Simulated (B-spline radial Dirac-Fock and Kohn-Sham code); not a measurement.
**Photoemission from Ra at 4310 eV, detector at θ = 45°, φ = 0°**

System: the free radium atom in the configuration 1s2 2s2 2p6 3s2 3p6 3d10 4s2 4p6 4d10 4f14 5s2 5p6 5d10 6s2 6p6 7s2. These are calculated numbers from a radial atomic solver; the model is Dirac-Hartree-Slater photoionisation with a Latter tail; cross sections with all multipoles, angular parameters from the dipole term and its interference with E2. Thresholds are tabulated edges, those marked * orbital energies of the model. For linearly polarised light dσ/dΩ = σ/(4π) [1 + β P₂(cos θ) + (δ + γ cos²θ) sin θ cos φ], with θ from the polarisation vector and φ the angle between the beam and the projection of the electron momentum on the plane normal to the polarisation. The dipole factor is 1 + βP₂ and the non-dipole term is the rest of the bracket. Open shells are filled statistically over j.

```csv
subshell,threshold (eV),σ (kb),β,γ,δ,dipole factor,non-dipole term,dσ/dΩ (kb/sr)
3p3/2,3792.0,67.5,1.01,0.37,0.102,1.253,+0.203,7.82
3d3/2,3248.0,104,0.90,-0.28,0.012,1.226,-0.092,9.41
3d5/2,3105.0,143,1.05,-0.23,0.017,1.261,-0.070,13.5
4s,1208.0,6.39,1.83,0.41,-0.003,1.458,+0.142,0.813
4p1/2,1058.0,8.17,1.67,0.07,-0.008,1.417,+0.019,0.934
4p3/2,879.0,18.1,1.68,-0.04,0.004,1.419,-0.012,2.02
4d3/2,636.0,17.9,1.39,0.18,0.049,1.348,+0.098,2.06
4d5/2,603.0,24.4,1.36,0.25,0.045,1.339,+0.120,2.83
4f5/2,299.0,7.05,1.03,0.81,0.183,1.257,+0.418,0.939
4f7/2,299.0,8.76,1.00,0.84,0.185,1.249,+0.427,1.17
5s,254.0,1.66,1.84,0.24,-0.003,1.461,+0.083,0.204
5p1/2,200.0,1.93,1.72,0.01,-0.009,1.430,-0.003,0.219
5p3/2,153.0,4.02,1.73,-0.05,0.005,1.432,-0.015,0.453
5d3/2,68.00,3.01,1.44,0.25,0.048,1.359,+0.123,0.355
5d5/2,68.00,4.05,1.38,0.32,0.045,1.345,+0.144,0.480
6s,38.98*,0.323,1.85,0.21,-0.004,1.461,+0.073,0.0394
6p1/2,24.33*,0.311,1.73,0.00,-0.009,1.432,-0.006,0.0353
6p3/2,18.06*,0.600,1.74,-0.05,0.005,1.434,-0.014,0.0678
7s,4.55*,0.0306,1.85,0.21,-0.004,1.461,+0.071,0.00373
```
